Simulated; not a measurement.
Values are calculated unless marked as measured or tabulated.
The americium ion Am91+, 4 electrons, occupied as [He] 2s2 (the NIST ground configuration).

Level of theory: non-relativistic Kohn-Sham, PBE, spin-polarised, spherical densities, point nucleus; relativity is left out, which matters for an element this heavy (a radial shooting solver on a logarithmic mesh with Libxc functionals).

Energy parts (hartree):
total: -11132.2410
kinetic: 11132.1282
electron-nucleus: -22412.5706
Hartree: 224.8601
exchange-correlation: -76.6587

Orbitals (lengths in bohr, moments of r in powers of bohr):
\begin{tabular}{lrrrr}
orbital & occ. & eigenvalue (hartree) & <r> & <r^4> \\ \hline
1s & 2 & -4392.862 & 0.01587 & 2.832e-07 \\
2s & 2 & -1071.388 & 0.06417 & 0.00003780 \\
\end{tabular}

The highest occupied level is 2s at -29154 eV. The density falls to 0.001 e/bohr^3 at r = 0.24 bohr. Summed over all electrons, <r^2> = 0.01028 bohr^2, which gives a Langevin (diamagnetic) susceptibility term of -0.00814 x 10^-6 cm^3/mol. Virial ratio -V/T = 2.00001. The electron density at the nucleus is 6.074e+05 e/bohr^3.

Cost: the calculation behind this needed 0.07 s on one thread (processor not recorded).
